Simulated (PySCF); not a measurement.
C₇H₉F₃Si₂, SMILES C[SiH2]c1ccc([Si](F)(F)F)cc1 (GFN2-xTB optimised geometry):

```
21

Si    -3.188    -0.002     0.000
F     -3.871    -0.714     1.248
F     -3.834     1.449     0.000
F     -3.833    -0.740    -1.250
C     -1.327    -0.002     0.000
C     -0.607     1.026     0.613
C      0.774     1.018     0.615
C      1.494    -0.008     0.011
C      0.774    -1.030    -0.601
C     -0.607    -1.032    -0.609
Si     3.388    -0.028     0.046
C      3.945    -0.953     1.609
H     -1.139     1.838     1.088
H      1.306     1.827     1.094
H      1.307    -1.837    -1.082
H     -1.138    -1.838    -1.095
H      3.870     1.358     0.071
H      3.871    -0.715    -1.158
H      3.577    -1.976     1.616
H      5.028    -0.992     1.673
H      3.578    -0.467     2.509
```

Method: PBE0/def2-SVP in PySCF.

What are the frontier orbital energies and the dipole moment?

HOMO-2 -8.98 eV, HOMO-1 -7.98 eV, HOMO -7.95 eV, LUMO -1.47 eV, LUMO+1 -0.70 eV; dipole moment 3.82 D.

On the same geometry PySCF with PBE/def2-SVP gives HOMO-2 -7.55 eV, HOMO-1 -6.89 eV, HOMO -6.88 eV, LUMO -2.23 eV, LUMO+1 -1.58 eV; dipole moment 3.56 D.

Meta-Löwdin charges at PBE0/def2-SVP: Si1 1.53, F2 -0.46, F3 -0.46, F4 -0.46, C5 -0.27, C6 -0.08, C7 -0.10, C8 -0.20, C9 -0.10, C10 -0.08, Si11 0.62, C12 -0.54, H13 0.11, H14 0.11, H15 0.11, H16 0.11, H17 -0.10, H18 -0.10, H19 0.12, H20 0.12, H21 0.12.
